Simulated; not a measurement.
A set of 12 reactions (hydrogenolysis), with CCSD(T)/CBS values in kJ/mol:

```csv
reaction,ΔE
`[NH2][Zn][O]CF` + H₂ → `C[O][Zn][NH2]` + H–F,-40.3
`[CH3][Sn]([F])([F])[SH]` + H₂ → `[CH3][SnH]([F])[SH]` + H–F,44.9
`[OH][Mg][N]([SiH3])[SiH3]` + H₂ → `[OH][MgH]` + `[SiH3]N[SiH3]`,79.7
`[SiH3]C1=CC1Cl` + H₂ → `[SiH3]C1=CC1` + HCl,-58.6
`C[CH2][InH][OH]` + H₂ → `[OH][InH2]` + `CC`,-43.5
`BC(=C)[NH][GeH3]` + H₂ → `C=C[NH][GeH3]` + BH₃,13.9
`NB(S)O[SiH3]` + H₂ → `[SiH3]OBS` + NH₃,79.5
`[SiH3][O][Ge][O][SiH3]` + H₂ → `[SiH3][O][GeH]` + `O[SiH3]`,116.8
`O[SiH]([AlH2])CF` + H₂ → `O[SiH2][AlH2]` + `CF`,-42.4
`C[S][SbH][CH3]` + H₂ → `C[S][SbH2]` + CH₄,-37.1
`FB[CH2][GeH3]` + H₂ → `BF` + `[CH3][GeH3]`,6.6
`OC1(F)C=N[SiH2]1` + H₂ → `FC1C=N[SiH2]1` + H₂O,-73.0
```

Program: an electronic-structure code. Geometries: PBE0-D4/def2-TZVP. ΔE: electronic, gas phase. CCSD(T)/CBS adds triple-zeta CCSD(T) − MP2 to the extrapolated MP2 energy (def2 sets, frozen cores). This one scheme is used for every species. DFT in def2-TZVPP. B3LYP here is the variant with VWN-RPA as its local correlation; programs differ in this. Elements past krypton have def2 core potentials. For Ge, In, Mg, Sb, Sn outer-core shells are correlated without core-valence functions, which leaves a few kJ/mol of doubt a bond. Scalar relativity is left out up to krypton. One conformer a species, not always the lowest.

Q: Give the mean, mean absolute and largest difference (level minus CCSD(T)/CBS, kJ/mol) for: PBE-D4, PBE0-D4, B3LYP-D4, ωB97X-V, ωB97M-V, r2SCAN, PBE0, B3LYP, MP2/def2-TZVPP, SCS-MP2/def2-TZVPP, CCSD(T)/def2-TZVPP, MP2/def2-QZVPP, SCS-MP2/def2-QZVPP, HF/CBS(def2). (Estimate.)

A: Computed: 
```tsv
level	mean	mean absolute	largest
PBE-D4	3.2	7.1	13.9
PBE0-D4	-2.2	5.5	-14.9
B3LYP-D4	-0.2	5.6	-14.1
ωB97X-V	-1.8	7.0	-17.5
ωB97M-V	-1.0	5.6	-16.4
r2SCAN	3.1	7.0	14.5
PBE0	-6.6	7.6	-20.0
B3LYP	-8.2	10.1	-23.0
MP2/def2-TZVPP	2.4	3.1	7.8
SCS-MP2/def2-TZVPP	-2.0	2.8	-6.7
CCSD(T)/def2-TZVPP	-2.4	3.7	-5.9
MP2/def2-QZVPP	3.8	4.9	9.3
SCS-MP2/def2-QZVPP	-0.7	2.3	-5.3
HF/CBS(def2)	-20.7	22.2	-38.7
```

The largest T1 diagnostic in the set is 0.017, for `[OH][InH2]` (customary mark 0.02).

CCSD(T)/CBS is a level of theory with its own doubt, and the functionals carry their triple-zeta basis error, so these figures describe this set and don't rank the functionals.

Wall-clock times of runs on species here (2 to 13 atoms): PBE-D4/def2-TZVPP single point (36 runs), 0.1 to 8 s each on 2 to 4 threads, plus one NVIDIA H100 GPU for 2 of the runs; B97M-V/def2-TZVPP single point (31 runs), 0.15 to 14 s each on 2 to 4 threads, plus one NVIDIA H100 GPU for one of the runs; MP2/def2-QZVPP single point (21 runs), 2.4 to 38 s each on 2 to 4 threads, plus one NVIDIA H100 GPU for 3 of the runs; PBE0-D4/def2-TZVP vibrational analysis (31 runs), 0.15 s to 2.8 min each on 2 to 4 threads, plus one NVIDIA H100 GPU for 3 of the runs. They ran on various AMD EPYC, Arm Neoverse and Intel Xeon processors (where recorded). Some hosts and some GPUs were shared, and the program was a development build.
